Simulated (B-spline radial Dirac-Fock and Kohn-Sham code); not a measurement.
# Relativistic shifts of the levels of Rn³²⁺

System: Rn³²⁺ in the configuration 1s2 2s2 2p6 3s2 3p6 3d10 4s2 4p6 4d10 4f8.

Both columns are ΔSCF binding energies of the configuration average from a radial B-spline solver: non-relativistic Hartree-Fock with a point nucleus, and Dirac-Fock with a finite nucleus and the Coulomb interaction alone, averaged over the two j levels with weights 2j+1.

```csv
shell,Hartree-Fock (eV),Dirac-Fock (eV),shift (eV),shift (%)
1s,88925.3,100108.2,+11182.90,+12.58
2s,16204.7,19259.0,+3054.26,+18.85
2p,15651.2,16701.2,+1049.99,+6.71
3s,4817.7,5606.8,+789.15,+16.38
3p,4553.2,4861.0,+307.80,+6.76
3d,4066.3,4051.9,-14.38,-0.35
4s,1897.9,2130.3,+232.35,+12.24
4p,1776.4,1869.6,+93.11,+5.24
4d,1553.3,1556.2,+2.95,+0.19
4f,1265.7,1248.3,-17.42,-1.38
```

Relativity binds 1s, 2s, 2p, 3s, 3p, 4s, 4p, 4d more strongly, among those listed most of all 2s in relative terms, and 3d, 4f more weakly, because the contracted s and p shells screen the nucleus better.

Values without a named source are computed, but for edge energies of neutral atoms, which are taken from tables.
